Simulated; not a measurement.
Consider the formal exchange of groups at a Te–C bond: `C=C(N)[TeH]` + `CO[CH2][AlH][CH3]` → `[CH3][AlH][CH2][TeH]` + `C=C(N)OC`.

Calculated with an electronic-structure code (gas phase, PBE0-D4/def2-TZVP geometries, no zero-point term in ΔE). CBS: MP2 limit from def2 TZ/QZ plus the TZ coupled-cluster correction, frozen cores. DFT in def2-TZVPP. B3LYP here is the variant with VWN-RPA as its local correlation; programs differ in this. def2 core potentials past Kr. For Te outer-core shells are correlated without core-valence functions, which leaves a few kJ/mol of doubt a bond. Each species was taken in one conformer, which may not be the lowest. Close contacts that the SMILES don't draw, and that count in the energies: Te···Al 2.86 Å in `[CH3][AlH][CH2][TeH]`.

```json
{"level": "PBE0-D4", "ΔE (kJ/mol)": "-103.6", "difference from CCSD(T)/CBS": "-1.1"}
{"level": "r2SCAN", "ΔE (kJ/mol)": "-106.7", "difference from CCSD(T)/CBS": "-4.2"}
{"level": "PBE0", "ΔE (kJ/mol)": "-103.2", "difference from CCSD(T)/CBS": "-0.7"}
{"level": "B3LYP", "ΔE (kJ/mol)": "-91.7", "difference from CCSD(T)/CBS": "10.8"}
{"level": "HF/def2-TZVPP", "ΔE (kJ/mol)": "-100.3", "difference from CCSD(T)/CBS": "2.2"}
{"level": "MP2/def2-TZVPP", "ΔE (kJ/mol)": "-102.2", "difference from CCSD(T)/CBS": "0.3"}
{"level": "CCSD/def2-TZVPP", "ΔE (kJ/mol)": "-98.2", "difference from CCSD(T)/CBS": "4.3"}
{"level": "CCSD(T)/def2-TZVPP", "ΔE (kJ/mol)": "-99.1", "difference from CCSD(T)/CBS": "3.4"}
{"level": "MP2/def2-QZVPP", "ΔE (kJ/mol)": "-104.0", "difference from CCSD(T)/CBS": "-1.5"}
{"level": "CCSD/CBS(def2)", "ΔE (kJ/mol)": "-101.5", "difference from CCSD(T)/CBS": "1.0"}
{"level": "CCSD(T)/CBS", "ΔE (kJ/mol)": "-102.5", "difference from CCSD(T)/CBS": "0"}
```

Largest T1 diagnostic among the species: 0.012.

From PBE to PBE0 (25 % exact exchange), in def2-TZVPP and without D4, ΔE moves by −6.6 kJ/mol.

CCSD(T)/CBS has its own doubt, a few kJ/mol and more with outer-core shells, so smaller differences from it don't rank the levels.

Wall times of runs on species here (9 to 14 atoms): PBE0-D4/def2-TZVPP single point (4 runs), 1.7 to 4 s each; MP2/def2-QZVPP single point (4 runs), 11 to 35 s each; PBE0-D4/def2-TZVP relaxation (4 runs), 15 to 45 s each; PBE0-D4/def2-TZVP vibrational analysis (2 runs), 3.6 to 3.9 min each; CCSD(T)/def2-TZVPP single point (4 runs), 79 s to 4.5 min each. They ran on 4 threads of various Arm Neoverse processors (where recorded). Some hosts were shared, so the times are rough. The program was a development build.
